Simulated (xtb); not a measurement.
The xtb input:
```
$ xtb mol.xyz --gfn 0 --chrg 2 --uhf 0 --json

# file mol.xyz
2

I     -0.00000000    -0.00000000    -0.03003641
H      0.00000000     0.00000000     1.59192986
```

Q: Predict the HOMO-LUMO gap from xtb 6.7.1 with GFN0-xTB.

A: 0.00 eV. The two highest electrons of HI²⁺ half-fill a degenerate π pair, one in each orbital. The input asks for no unpaired electrons, though the ground state is a triplet.

Q: What is the computed partial charges in atom order (GFN0-xTB)?

A: I1 0.65, H2 1.35. The charge on H is unphysical, since hydrogen has only one electron to lose: GFN0-xTB's charge model fails for this dication.

Q: Estimate the total energy that GFN0-xTB returns for this input.

A: 0.4918 Eh. It includes an electrostatic term of 3.75 Eh from the same unphysical charges, so it's no sound energy for HI²⁺.
